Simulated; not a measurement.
Species: Pu+. Configuration: [Rn] 5f6 7s1. Calculated with a radial shooting solver on a logarithmic mesh with Libxc functionals: scalar-relativistic Kohn-Sham, SCAN, spin-unpolarised, spherical densities, finite nucleus; meta-GGA in the generalised Kohn-Sham scheme; Fermi nuclear charge, rms radius 5.8948 fm.

Normalised radial functions P(r) = r R(r), r in bohr:

```
   r/bohr * 6s (the largest magnitude, 0.935, reaches the edge; | marks zero)
0.0005334                             |*
0.0007345                             | *
 0.001012                             | *
 0.001382                             | *
 0.001903                             |  *
 0.002621                             |  *
 0.003609                             |   *
 0.004931                             |   *
  0.00679                             |   *
 0.009351                             |  *
  0.01288                             |*
  0.01773                            *|
  0.02423                         *   |
  0.03336                       *     |
  0.04595                         *   |
  0.06327                             |*
  0.08644                             |      *
    0.119                             |      *
   0.1639                           * |
   0.2258                  *          |
   0.3109                        *    |
   0.4247                             |          *
   0.5849                             |             *
   0.8055                       *     |
    1.109  *                          |
    1.515  *                          |
    2.087               *             |
    2.874                         *   |
    3.958                            *|
    5.451                             *
    7.446                             *
    10.25                             *
```

6s: eigenvalue -55.391 eV, 5 radial nodes at r = 0.0148, 0.0611, 0.157, 0.346, 0.748 bohr, <r> = 1.42 bohr, 90 % of the charge inside 2.03 bohr.

Time and hardware: the run behind this took 0.19 s on one thread (processor not recorded).
